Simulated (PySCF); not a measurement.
An unknown is described by computed data only.

Formula: C4H5F2N.

- Polarisability: 54.2 au [PBE0/def2-SVPD]
- NMR, other nuclei: isotropic shieldings of nuclei other than C and H, by class: -104 (1 N), 288 (2 F) ppm [GIAO PBE0/pcSseg-1]
- UV, strongest line: among the 6 lowest singlet transitions: S4 at 7.71 eV (161 nm, f = 0.083) [TDDFT PBE0/def2-SVPD]
- Dipole: 4.22 D [PBE0/def2-SVPD]
- 13C NMR: chemical shifts (computed TMS as zero) by class: 182.1 (1 C), 129.3 (1 C), 33.1 (1 C), 31.4 (1 C) ppm [GIAO PBE0/pcSseg-1]
- Rotational structure: rotational constants A, B, C: 3.564, 2.702, 2.164 GHz [GFN2-xTB]

The electronic properties come from PySCF, for the isolated species, density fitting. Levels stand in brackets. Geometry: GFN2-xTB; no solvent, vibrations or thermal averaging. NMR classes are plain means over equivalent atoms (diastereotopic ones count apart unless rotation or inversion swaps them), as if these changed places fast.

Q: Give a SMILES that accounts for the data.

A: Numbering: `[H]/[N:1]=[C:2]1\[CH2:3][CH2:4][C:5]1([F:6])[F:7]`. Its formula, C4H5F2N, gives 2 degrees of unsaturation: 1 ring and 1 π bond in the structure found. 4 carbons fall into 4 classes; from least to most shielded: imine carbon [C2] (182.1 ppm), CF2 carbon [C5] (129.3 ppm), four-membered-ring carbon [C4] (33.1 ppm), four-membered-ring carbon [C3] (31.4 ppm). The other shieldings belong to: -104 ppm, imine nitrogen [N1]; 288 ppm, fluorine of a CF2 group [F6/F7]. The optimised geometry has point group Cs and is an asymmetric top. Structure: `C1(/CCC1(F)F)=N/[H]`. Computed isomers that give other values at the same levels: `[H]/N=C\C=C/C(F)F` (rotational constant A: 6.911 GHz; this holds for the one conformer computed); `[H]/N=C(\C=C)C(F)F` (13C chemical shifts (computed TMS as zero) by class: 174.1 (1 C), 137.8 (1 C), 137.7 (1 C), 124.9 (1 C) ppm); `CCC(F)(F)C#N` (rotational constant A: 2.962 GHz; this holds for the one conformer computed). The assignments are read from this structure; whether some other isomer fits the data as well wasn't checked.

Time and hardware: 5 timed runs behind this (inputs of 12 atoms) took 13 to 30 s of wall time each (median 24 s), on one thread of Arm Neoverse V1 (where recorded). For example: PBE0/pcSseg-1 NMR shielding (2 runs), 13 to 18 s each; TDDFT PBE0/def2-SVPD, 27 s. This isn't a like-for-like benchmark. Some hosts were shared with other jobs, which can slow a run.
